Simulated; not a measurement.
Which method gave which barrier?

Saddle point of CH₉ClSi₂, singlet (CH₆Si ([CH3][SiH3]) + SiH₃Cl ([SiH3][Cl]) → CH₆Si ([CH3][SiH3]) + SiH₃Cl ([SiH3][Cl]); bonds formed: Si1–C7, Cl2–Si6; bonds broken: Si1–Cl2, Si6–C7), PBE0-D4/def2-TZVP structure:

| atom | x (Å) | y (Å) | z (Å) |
| --- | --- | --- | --- |
| Si1 | -0.9498 | -0.5430 | -1.0196 |
| Cl2 | 0.9917 | -1.9081 | -0.2158 |
| H3 | -0.6068 | -1.0907 | -2.3478 |
| H4 | -1.8840 | 0.5859 | -1.3452 |
| H5 | -1.7319 | -1.3794 | -0.0911 |
| Si6 | 0.4748 | -0.0781 | 1.4159 |
| C7 | 0.3757 | 0.9063 | -0.3928 |
| H8 | 1.8633 | -0.2845 | 1.8753 |
| H9 | -0.5715 | -1.0008 | 1.8927 |
| H10 | 0.0977 | 1.2326 | 2.0429 |
| H11 | 0.6222 | 0.7131 | -1.4552 |
| H12 | 1.4328 | 0.9776 | -0.0695 |
| H13 | -0.1144 | 1.8691 | -0.2899 |

Computed with an electronic-structure code (basis: def2-TZVPP, with def2-QZVPP for the basis limit); correlated methods freeze the cores. Extrapolation: Hartree–Fock as exp(−7.88 √X), correlation as X^−2.97. Four methods, as single points on the PBE0-D4 structures, gave these electronic barriers from the start structure: 2.592, 2.720, 2.979, 3.625 eV.

Task: The methods were, in alphabetical order, BHLYP-D4, BLYP-D4, HF, r2SCAN-D4. Which gave which? (Judge from chemistry; the calculation decides.)

Result: The calculation gives: r2SCAN-D4 2.592; BLYP-D4 2.720; BHLYP-D4 2.979; HF 3.625 eV. For comparison, CCSD(T) at an estimated basis limit (MP2 extrapolated from triple and quadruple zeta, plus CCSD(T) − MP2 in triple zeta) gives 2.739 eV.

No T1 diagnostic of these runs exceeds 0.011.

Ligand swaps between two centres remove the fluorinated layer in thermal atomic layer etching, and scramble precursors in the gas phase.

Labels in which every atom is bracketed show which atoms are joined, not bond orders.

For scale, one of the runs: CCSD(T)/def2-TZVPP, 283 basis functions, launched by `dft run in.yaml --threads 8 --pin off --events-out ev --progress --plain --max-ram 19148MiB`. Hardware: 8 CPU threads of an Arm Neoverse V1, shared host. Wall time 110 s; peak host memory 7.5 GiB.
